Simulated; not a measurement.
Program: an electronic-structure code. Geometries: PBE0-D4/def2-TZVP. ΔE: electronic, gas phase. CCSD(T)/CBS is the MP2 limit (def2-TZVPP, def2-QZVPP) plus CCSD(T) − MP2 in def2-TZVPP, frozen cores. This one scheme is used for every species. DFT in def2-TZVPP. For Br outer-core shells are correlated without core-valence functions, which leaves a few kJ/mol of doubt a bond. Scalar relativity is left out up to krypton. Each species was taken in one conformer, which may not be the lowest.

Consider the hydrogenolysis of a C–B bond: `S=C=CBBr` + H₂ → `C=C=S` + `BBr`.

CCSD(T)/CBS gives +11.7 kcal/mol.

(1) Another level gave +11.9 kcal/mol. Which?
A. r2SCANh/def2-TZVPP
B. PBE0/def2-TZVPP
C. HF/def2-TZVPP
D. BHLYP-D4/def2-TZVPP

Largest T1 diagnostic among the species: 0.017.

Results:

(1) B. PBE0 11.9, BHLYP-D4 10.6, r2SCANh 13.7, HF/def2-TZVPP 4.6 kcal/mol.

The D4 term adds +2.3 kcal/mol with B3LYP and +1.3 kcal/mol with PBE0; it sums over pairs of atoms, weighted by their polarisabilities, and B3LYP, whose exchange is more repulsive, gets the larger term. Leaving LDA and LC-ωPBE aside and taking each functional with its dispersion term where it has one, the values, not all of them listed here, spread over 5.2 kcal/mol, from ωB97X-V to revPBE-D4. LDA lies +2.4 kcal/mol from PBE without D4. From BLYP to BHLYP (50 % exact exchange), in def2-TZVPP and without D4, ΔE moves by −2.6 kcal/mol.

B3LYP here is the variant with VWN-RPA as its local correlation; programs differ in this.

CCSD(T)/CBS has its own doubt, a few kJ/mol and more with outer-core shells, so smaller differences from it don't rank the levels.

Wall times of runs on species here (2 to 7 atoms): revPBE-D4/def2-TZVPP single point (4 runs), 0.1 to 1.8 s each; BHLYP-D4/def2-TZVPP single point (4 runs), 0.1 to 2.8 s each; PBE0-D4/def2-TZVP relaxation (4 runs), 0.15 to 29 s each; CCSD(T)/def2-QZVPP single point (3 runs), 0.15 to 42 s each. They ran on 2 to 4 threads of Arm Neoverse V1 (where recorded). Some hosts were shared, and the program was a development build.
